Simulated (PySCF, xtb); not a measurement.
Ge(H)(Me)2(OH) (C₂H₈GeO), SMILES [GeH]([CH3])([CH3])[OH].

GFN2-xTB in xtb at its own geometry gives an orbital gap of 8.37 eV and a dipole moment of 2.53 D.

The structure is a stationary point at B3LYP-D3(BJ)/def2-SVP. The values are those of a single conformer.

What does PySCF with PBE/def2-TZVP give? (The exact figures need the calculation; the answer reports its results.)

gap 6.18 eV (levels -6.36 and -0.19 eV), dipole 2.07 D.
